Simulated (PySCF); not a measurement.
Compound: C₈H₉F (charge +1 and doublet state).
Z-matrix (Å and degrees, GFN2-xTB geometry), rows numbered from 1:
```
C 
C   1  1.5088
C   2  1.4709  1  119.13
C   3  1.4225  2  118.23  1   179.59
C   4  1.3691  3  121.19  2   179.83
C   5  1.4043  4  118.61  3    -0.04
F   6  1.3113  5  119.23  4  -179.86
C   6  1.4074  5  121.72  4     0.16
C   8  1.3710  6  119.00  5    -0.11
H   1  1.0866  2  109.79  3  -179.75
H   1  1.0904  2  111.61  3   -59.86
H   1  1.0902  2  111.71  3    60.40
H   2  1.1041  1  109.64  3   124.77
H   2  1.1042  1  109.69  3  -124.83
H   4  1.0801  3  119.17  2    -0.17
H   5  1.0796  4  121.98  3   179.99
H   8  1.0797  6  119.15  5   179.91
H   9  1.0785  3  119.69  2     0.17
```

The geometry is computed with GFN2-xTB (gas phase). This method treats the open shell by occupation alone, without spin polarisation.

Masses are those of the commonest isotopes; rigid-rotor values at the optimised geometry. The values belong to one conformer with, in the numbering `[CH3:1][CH2:2][C:3]1=[CH:4][CH:5]=[C:6]([F:7])[CH:8][CH+:9]1`, C1–C2–C3–C4 180°.

Q: Give the principal moments of inertia and the rotational constants in MHz.

A: Ia = 109.64, Ib = 533.75, Ic = 637.33 u·Å²; 505379 MHz·u·Å²/I gives A = 4610, B = 946.8, C = 793.0 MHz.

Q: Classify the top.

A: A near-prolate asymmetric top; Ray's κ = -0.919.

Q: Is it planar, by Δ = Ic − Ia − Ib?

A: Not planar: Δ = Ic − Ia − Ib = -6.05 u·Å². For a rigid frame Δ = −2 Σ m c², so Σ m c² = 3.03 u·Å² lies off the ab plane, practically all of it from hydrogen. The atom farthest from that plane is 0.88 Å away.

Q: Give the other two planar moments, Paa and Pbb, and the rms extents of the mass along the axes.

A: Paa = Σ m a² = (Ib + Ic − Ia)/2 = 530.72 and Pbb = Σ m b² = (Ia + Ic − Ib)/2 = 106.61 u·Å². With the mass M = 124.07 u, the rms extents √(P/M) along a, b and c are 2.07, 0.93, 0.16 Å.

Q: Give the coordinates in the principal-axis frame, origin at the centre of mass.

A: The sense of each axis is arbitrary; atoms in the order of the calculation.
| atom | mass (u) | a (Å) | b (Å) | c (Å) |
| --- | --- | --- | --- | --- |
| C1 | 12.000 | 3.416 | -0.613 | 0.002 |
| C2 | 12.000 | 2.453 | 0.548 | -0.005 |
| C3 | 12.000 | 1.007 | 0.279 | 0.000 |
| C4 | 12.000 | 0.116 | 1.388 | 0.002 |
| C5 | 12.000 | -1.241 | 1.208 | 0.002 |
| C6 | 12.000 | -1.745 | -0.103 | 0.000 |
| F7 | 18.998 | -3.043 | -0.290 | -0.002 |
| C8 | 12.000 | -0.893 | -1.223 | 0.001 |
| C9 | 12.000 | 0.464 | -1.027 | 0.001 |
| H10 | 1.008 | 4.438 | -0.243 | 0.002 |
| H11 | 1.008 | 3.283 | -1.240 | 0.884 |
| H12 | 1.008 | 3.287 | -1.249 | -0.874 |
| H13 | 1.008 | 2.674 | 1.219 | 0.844 |
| H14 | 1.008 | 2.671 | 1.207 | -0.864 |
| H15 | 1.008 | 0.522 | 2.389 | 0.003 |
| H16 | 1.008 | -1.928 | 2.040 | 0.004 |
| H17 | 1.008 | -1.325 | -2.213 | 0.000 |
| H18 | 1.008 | 1.124 | -1.880 | 0.001 |

Q: List the rotational levels J(Ka,Kc) to J = 4 (MHz).

A: Above 0(0,0):
J = 1: 1(0,1) 1740, 1(1,1) 5403, 1(1,0) 5556
J = 2: 2(0,2) 5215, 2(1,2) 8728, 2(1,1) 9190, 2(2,1) 20178, 2(2,0) 20183
J = 3: 3(0,3) 10415, 3(1,3) 13714, 3(1,2) 14637, 3(2,2) 25398, 3(2,1) 25421, 3(3,1) 44099, 3(3,0) 44099
J = 4: 4(0,4) 17327, 4(1,4) 20356, 4(1,3) 21894, 4(2,3) 32353, 4(2,2) 32424, 4(3,2) 51067, 4(3,1) 51068, 4(4,1) 77236, 4(4,0) 77236
The levels of one J sum to (2J + 1)J(J + 1)(A + B + C)/3.

Q: Estimate the classical rotational partition function at 25 K, 50 K and 100 K.

A: Point group Cs, symmetry number σ = 1; q = (√π/σ)·√((kT/h)³/(ABC)), k/h = 20836.6 MHz/K: 11300 at 25 K, 32000 at 50 K, 90600 at 100 K.

For this open shell read J as N, the rotation without spin; fine and hyperfine splittings come on top. No frequency check. No vibrational averaging or centrifugal distortion is included, and the geometry carries the error of its method.

Time and hardware: the run behind this (18 atoms in its input) took 2.4 min of wall time on one thread (processor not recorded).
